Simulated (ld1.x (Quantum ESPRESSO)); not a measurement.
# Pseudopotential generation for holmium: TM, PBE, fully relativistic.

- Element: Ho (Z = 67)
- Generator: ld1.x (Quantum ESPRESSO) 7.5
- Type: norm-conserving Troullier–Martins (Kleinman–Bylander form)
- Functional: PBE
- Relativity: fully relativistic
- Frozen core: [Kr] 4d10
- Valence charge: 21
- Reference configuration: 4f11 5s2 5p6 5d0.5 6s1.5 6p0
- Partial waves: 5s (bound): rc 1.40 bohr; 5d (bound): rc 3.20 bohr; 4f (bound): rc 0.75 bohr; 5p (bound): rc 1.75 bohr
- Local potential: the p channel
- Core correction: Bessel-smoothed model core inside 0.40 bohr

Open shells are filled in proportion to 2j + 1 (rel_dist='average').

Occupied shells without a wave of their own: 6s. They enter only through the test configuration that unscreens the potential, and ld1.x also counts them in the model core charge.

All-electron outer shells of the reference configuration (PBE, scalar-relativistic, ld1.x):

| shell | level (eV) | outermost node (bohr) | outermost maximum (bohr) |
| --- | --- | --- | --- |
| 4p | -302.65 | 0.27 | 0.51 |
| 4d | -158.80 | 0.25 | 0.52 |
| 5s | -49.97 | 0.61 | 1.14 |
| 5p | -25.50 | 0.66 | 1.29 |
| 6s | -3.69 | 1.55 | 3.43 |
| 4f | -2.78 | – | 0.53 |
| 6p | -1.14 | 1.90 | 4.87 |
| 5d | -0.90 | 0.75 | 2.16 |

Question: Is a potential produced?

Answer: No. ld1.x (Quantum ESPRESSO) 7.5 stopped with "run_pseudo: Errors in PS-KS equation": the pseudo-atom solver did not find the valence states with the expected number of nodes, which is the usual sign of a ghost state. Before that it printed "Warning: n=2, l=0 expected 1 nodes, found 2".

Timing: the calculation behind this lasted 1.8 s of wall time on one thread (processor not recorded).
